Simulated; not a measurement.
`NBBr` + `CCN` → `CCNBN` + HBr  (ligand exchange at a B–Br bond)

Gas-phase electronic energies from the program, PBE0-D4/def2-TZVP geometries. CCSD(T)/CBS adds triple-zeta CCSD(T) − MP2 to the extrapolated MP2 energy (def2 sets, frozen cores). Functionals use def2-TZVPP. For Br outer-core shells are correlated without core-valence functions, which leaves a few kJ/mol of doubt a bond. Scalar relativity is left out up to krypton. One conformer a species, not always the lowest.

```csv
level,ΔE (eV)
PBE-D4,-0.14
B2PLYP,-0.14
PBE0,-0.12
SCS-MP2/def2-TZVPP,-0.12
CCSD/def2-TZVPP,-0.14
HF/def2-QZVPP,-0.13
MP2/def2-QZVPP,-0.10
MP2/CBS(def2),-0.09
```

(1) What does CCSD(T)/CBS give? (Estimate.)

Largest T1 diagnostic among the species: 0.010.

Results:

(1) The calculation gave: -0.12 eV. The listed levels differ from it by -0.02, -0.02, 0.00, 0.00, -0.02, -0.01, 0.02, 0.03 eV.

CCSD(T)/CBS has its own doubt, a few kJ/mol and more with outer-core shells, so smaller differences from it don't rank the levels.

Wall times of runs on species here (2 to 14 atoms): PBE-D4/def2-TZVPP single point (4 runs), 0.55 to 2.1 s each on 2 to 4 threads; PBE0-D4/def2-TZVP vibrational analysis (3 runs), 3.5 to 47 s each on 2 threads. They ran on AMD EPYC 7R13 or Arm Neoverse V2 (where recorded). Some hosts were shared, and the program was a development build.
